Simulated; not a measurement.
The numbers below are computed, except where a source is named.
The chromium ion Cr2+, configuration [Ar] 3d4. Level of theory: scalar-relativistic Kohn-Sham, HCTH/407, spin-polarised, spherical densities, finite nucleus; open shells are filled with parallel spins first; Fermi nuclear charge, rms radius 3.6452 fm (a radial shooting solver on a logarithmic mesh with Libxc functionals).

Normalised radial functions P(r) = r R(r), r in bohr:

r,2p up,2p down
0.00464,0.0094,0.0094
0.006042,0.0154,0.0155
0.007868,0.0253,0.0253
0.01024,0.0412,0.0413
0.01334,0.0667,0.0669
0.01737,0.1071,0.1073
0.0228,0.1719,0.1724
0.02969,0.2675,0.2682
0.03866,0.4070,0.4080
0.05034,0.6014,0.6029
0.06555,0.8560,0.8581
0.08535,1.1620,1.1648
0.112,1.4957,1.4991
0.1459,1.7699,1.7737
0.1899,1.9043,1.9079
0.2473,1.8195,1.8217
0.3221,1.4987,1.4983
0.4194,1.0258,1.0215
0.5505,0.5464,0.5408
0.7168,0.2215,0.2183
0.9333,0.0624,0.0612
1.215,0.0111,0.0109
1.582,0.0011,0.0011
2.077,0.0000,0.0000
2.705,0.0000,0.0000
3.522,0.0000,0.0000
4.586,0.0000,0.0000
5.971,0.0000,0.0000
7.776,0.0000,0.0000

2p up: eigenvalue -584.19 eV, 0 radial nodes, <r> = 0.260 bohr, 90 % of the charge inside 0.426 bohr. 2p down: eigenvalue -582.85 eV, 0 radial nodes, <r> = 0.259 bohr, 90 % of the charge inside 0.425 bohr.

Empty levels of this run are not shown, since the potential may be unsettled where no density lies.

Run time: the run behind this took 0.28 s (wall time) on one thread (processor not recorded).
